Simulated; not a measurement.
Reaction (formal exchange of groups at the Si–N bond): `FCN[SiH2]Cl` + `F[SiH](F)Cl` → `F[Si](F)(Cl)[SiH2]Cl` + `NCF`

Computed with an electronic-structure code on PBE0-D4/def2-TZVP structures; ΔE is electronic, products minus reactants. CBS: MP2 limit from def2 TZ/QZ plus the TZ coupled-cluster correction, frozen cores. DFT in def2-TZVPP. B3LYP here is the variant with VWN-RPA as its local correlation; programs differ in this. HSE06 is defined as in plane-wave codes. Each species was taken in one conformer, which may not be the lowest.

`FCN[SiH2]Cl`:

```xyz
10

F     0.829    1.315   -1.761
C     1.060    0.743   -0.513
N     0.304   -0.433   -0.332
Si   -1.154   -0.542    0.553
Cl   -0.861   -1.041    2.533
H     2.134    0.548   -0.463
H     0.784    1.492    0.234
H     0.685   -1.253   -0.777
H    -1.796    0.788    0.551
H    -1.986   -1.618   -0.025
```

`F[SiH](F)Cl`:

Cartesian coordinates in Å:
```
F 0.342 -0.118 1.549
Si 0.021 0.094 0.020
F -1.459 0.627 -0.088
Cl 0.152 -1.681 -0.931
H 0.945 1.078 -0.550
```

`F[Si](F)(Cl)[SiH2]Cl`:

```xyz
8

F    -0.309   -0.768   -2.099
Si   -0.329   -0.959   -0.528
F     0.541   -2.245   -0.212
Cl   -2.240   -1.330    0.040
Si    0.547    0.912    0.562
Cl   -0.684    2.497    0.139
H     1.914    1.212    0.074
H     0.559    0.680    2.025
```

`NCF`:

Z-matrix (Å, degrees):
```
C
F 1 1.406
N 1 1.402 2 113.7
H 1 1.092 2 106.1 3 121.3
H 1 1.092 2 106.1 3 -121.3
H 3 1.010 1 112.8 2 62.5
H 3 1.010 1 112.8 2 -62.5
```

```
             level  ΔE (kcal/mol)  difference from CCSD(T)/CBS
       LDA (SPW92)           13.2                         -3.3
            PBE-D4           10.8                         -5.7
         revPBE-D4           10.9                         -5.6
           BLYP-D4           13.2                         -3.3
         r2SCAN-D4           14.6                         -1.9
            B97M-V           14.4                         -2.1
           PBE0-D4           12.7                         -3.8
          B3LYP-D4           14.6                         -1.9
        r2SCANh-D4           15.0                         -1.5
        r2SCAN0-D4           15.6                         -0.9
          HSE06-D4           12.6                         -3.9
      CAM-B3LYP-D4           16.4                         -0.1
           ωB97X-V           15.3                         -1.2
           ωB97M-V           16.8                          0.3
            B2PLYP           16.9                          0.4
          PBE-QIDH           16.1                         -0.4
               PBE           11.3                         -5.2
            revPBE           10.8                         -5.7
              BLYP           14.1                         -2.4
            r2SCAN           14.7                         -1.8
              PBE0           13.2                         -3.3
             B3LYP           15.5                         -1.0
           r2SCANh           15.2                         -1.3
             HSE06           13.2                         -3.3
             BHLYP           17.7                          1.2
         CAM-B3LYP           17.0                          0.5
           LC-ωPBE           14.8                         -1.7
      MP2/def2-SVP           18.1                          1.6
     CCSD/def2-SVP           16.8                          0.3
  CCSD(T)/def2-SVP           16.4                         -0.1
     HF/def2-TZVPP           19.8                          3.3
    MP2/def2-TZVPP           18.7                          2.2
SCS-MP2/def2-TZVPP           18.8                          2.3
   CCSD/def2-TZVPP           17.4                          0.9
CCSD(T)/def2-TZVPP           16.9                          0.4
     HF/def2-QZVPP           20.2                          3.7
    MP2/def2-QZVPP           18.6                          2.1
SCS-MP2/def2-QZVPP           18.8                          2.3
     MP2/CBS(def2)           18.3                          1.8
    CCSD/CBS(def2)           17.0                          0.5
       CCSD(T)/CBS           16.5                            0
```

(1) What do rigid-rotor, harmonic-oscillator terms from PBE0-D4/def2-TZVP frequencies (298.15 K, 1 bar) make of the CCSD(T)/CBS value? (Estimate.)

Largest T1 diagnostic among the species: 0.011.

## Answers

(1) The calculation gave: ΔZPE = +1.1 kcal/mol, ΔH = +18.0 kcal/mol, ΔS = 2 J/(mol·K), ΔG = +17.9 kcal/mol. Modes under 50 cm⁻¹ make the entropy rough.

In def2-TZVPP, CCSD(T) changes the Hartree–Fock value by −2.9 kcal/mol (the triples alone add −0.5 kcal/mol) and MP2 changes it by −1.1 kcal/mol. From r2SCAN to r2SCAN0 (25 % exact exchange), in def2-TZVPP and without D4, ΔE moves by +1.0 kcal/mol. Leaving LDA and LC-ωPBE aside and taking each functional with its dispersion term where it has one, the values spread over 6.1 kcal/mol, from PBE-D4 to B2PLYP. LDA lies +1.9 kcal/mol from PBE without D4.

CCSD(T)/CBS has its own doubt, a few kJ/mol and more with outer-core shells, so smaller differences from it don't rank the levels.

Wall times of runs on species here (5 to 10 atoms): LC-wPBE/def2-TZVPP single point (2 runs), 1.1 to 1.4 s each on 2 to 4 threads; PBE-D4/def2-TZVPP single point (4 runs), 1.1 to 2.9 s each on 2 to 4 threads; HSE06-D4/def2-TZVPP single point, 3.8 s on 2 threads; r2SCAN-D4/def2-TZVPP single point (4 runs), 1.9 to 7 s each on 2 to 4 threads; wB97M-V/def2-TZVPP single point (4 runs), 4.3 to 14 s each on 2 to 4 threads; CCSD(T)/def2-TZVPP single point (4 runs), 13 s to 3.5 min each on 2 to 4 threads. They ran on Arm Neoverse V1 or Arm Neoverse V2 (where recorded). Some hosts were shared with other jobs. The program was a development build.
